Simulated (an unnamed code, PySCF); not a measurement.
C₄H₄BN, SMILES C#CB1C=NC1. Atoms are numbered in the order given.

```xyz
10

C      2.6989    -0.0006     0.3119
C      1.5045    -0.0943     0.0852
B      0.0300    -0.2512    -0.2183
C     -0.9780     0.6242    -0.9919
N     -1.7927     0.5255     0.0207
C     -1.2177    -0.7279     0.6452
H      3.7516     0.0822     0.5124
H     -1.0890     1.3814    -1.7777
H     -1.7784    -1.6032     0.2925
H     -1.1908    -0.7142     1.7457
```
Charge 0, spin multiplicity 1.

Geometry optimised at B3LYP-D3(BJ)/def2-SVP. This is a generated structure with no PubChem entry under its InChIKey; it may be hypothetical.

Two levels are set side by side: PBE-D3(BJ)/def2-SVP (unnamed code) and B3LYP-D3(BJ)/def2-SVP (unnamed code). Each level has its own optimised geometry; the coordinates shown are those of the second. Frequencies come from the Hessian of PySCF at each geometry. Differences are taken from unrounded values.

```json
[
 {"quantity": "mean bond length (Å)", "B3LYP-D3(BJ)": "1.305"},
 {"quantity": "bond C1–C2 (Å)", "B3LYP-D3(BJ)": "1.219"},
 {"quantity": "bond C2–B3 (Å)", "B3LYP-D3(BJ)": "1.514"},
 {"quantity": "bond B3–C4 (Å)", "B3LYP-D3(BJ)": "1.543"},
 {"quantity": "bond B3–C6 (Å)", "B3LYP-D3(BJ)": "1.590"},
 {"quantity": "bond C4–N5 (Å)", "B3LYP-D3(BJ)": "1.303"},
 {"quantity": "bond N5–C6 (Å)", "B3LYP-D3(BJ)": "1.514"},
 {"quantity": "bond C1–H7 (Å)", "B3LYP-D3(BJ)": "1.075"},
 {"quantity": "bond C4–H8 (Å)", "B3LYP-D3(BJ)": "1.097"},
 {"quantity": "bond C6–H9 (Å)", "B3LYP-D3(BJ)": "1.098"},
 {"quantity": "bond C6–H10 (Å)", "B3LYP-D3(BJ)": "1.101"},
 {"quantity": "highest harmonic wavenumber (cm⁻¹)", "B3LYP-D3(BJ)": "3458"},
 {"quantity": "mean harmonic wavenumber (cm⁻¹)", "B3LYP-D3(BJ)": "1285"},
 {"quantity": "zero-point energy (kcal/mol)", "B3LYP-D3(BJ)": "44.08"}
]
```

### Question
What does PBE-D3(BJ) give, and how far is it from B3LYP-D3(BJ)? (The exact figures need the calculation; the answer reports its results.)

### Answer

```csv
quantity,PBE-D3(BJ),PBE-D3(BJ) minus B3LYP-D3(BJ)
mean bond length (Å),1.311,0.006
bond C1–C2 (Å),1.231,0.012
bond C2–B3 (Å),1.516,0.003
bond B3–C4 (Å),1.543,0.000
bond B3–C6 (Å),1.593,0.002
bond C4–N5 (Å),1.316,0.012
bond N5–C6 (Å),1.513,0.000
bond C1–H7 (Å),1.082,0.007
bond C4–H8 (Å),1.105,0.008
bond C6–H9 (Å),1.104,0.007
bond C6–H10 (Å),1.108,0.007
highest harmonic wavenumber (cm⁻¹),3393,-65
mean harmonic wavenumber (cm⁻¹),1249,-36
zero-point energy (kcal/mol),42.85,-1.23
```

GGA bonds tend to be longer and softer than those of functionals with exact exchange. Differences between two approximate levels are no errors against the true value.
